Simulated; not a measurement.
All-electron atom: Th4+ in [Rn].

Calculated with a radial shooting solver on a logarithmic mesh with Libxc functionals: Dirac Kohn-Sham, relativistic LDA (MacDonald-Vosko exchange, VWN5 correlation), spin-unpolarised, spherical densities, finite nucleus; Fermi nuclear charge, rms radius 5.7848 fm.

Energy parts (hartree):
total: -26444.1678
kinetic: 31828.1037
electron-nucleus: -67694.2312
Hartree: 9803.8638
exchange-correlation: -381.9041

Orbitals (lengths in bohr, moments of r in powers of bohr; <r^-3> diverges for s and p1/2):
\begin{tabular}{lrrrr}
orbital & occ. & eigenvalue (hartree) & <1/r> & <r^-3> \\ \hline
1s1/2 & 2 & -4000.193 & 117.1 & - \\
2s1/2 & 2 & -742.8020 & 29.49 & - \\
2p1/2 & 2 & -716.7823 & 29.45 & - \\
2p3/2 & 4 & -592.5785 & 22.14 & 32280 \\
3s1/2 & 2 & -187.2019 & 10.77 & - \\
3p1/2 & 2 & -175.1898 & 10.68 & - \\
3p3/2 & 4 & -146.7070 & 8.751 & 7934 \\
3d3/2 & 4 & -127.2347 & 8.662 & 1413 \\
3d5/2 & 6 & -121.3495 & 8.261 & 1103 \\
4s1/2 & 2 & -47.95461 & 4.616 & - \\
4p1/2 & 2 & -42.54238 & 4.511 & - \\
4p3/2 & 4 & -35.18635 & 3.841 & 2067 \\
4d3/2 & 4 & -26.42662 & 3.663 & 343.4 \\
4d5/2 & 6 & -25.05726 & 3.521 & 260.9 \\
4f5/2 & 6 & -13.51029 & 3.248 & 63.44 \\
4f7/2 & 8 & -13.15951 & 3.195 & 59.55 \\
5s1/2 & 2 & -11.52923 & 2.034 & - \\
5p1/2 & 2 & -9.45473 & 1.924 & - \\
5p3/2 & 4 & -7.75460 & 1.678 & 475.9 \\
5d3/2 & 4 & -4.69894 & 1.455 & 64.30 \\
5d5/2 & 6 & -4.44691 & 1.403 & 48.24 \\
6s1/2 & 2 & -2.87108 & 0.8740 & - \\
6p1/2 & 2 & -2.25552 & 0.7841 & - \\
6p3/2 & 4 & -1.94560 & 0.6923 & 85.99 \\
\end{tabular}

The highest occupied level is 6p3/2 at -52.942 eV. The density falls to 0.001 e/bohr^3 at r = 3.50 bohr. Summed over all electrons, <r^2> = 47.47 bohr^2, which gives a Langevin (diamagnetic) susceptibility term of -37.6 x 10^-6 cm^3/mol. For comparison, the ionisation energy in NIST's Atomic Spectra Database is 58 eV (theoretical). In exact Kohn-Sham theory the highest level is minus the ionisation energy, but local and semilocal functionals leave it too shallow, through self-interaction and a potential that decays too fast; potentials with the right tail come closer.

The run behind this took 0.18 s of wall time on one thread (processor not recorded).
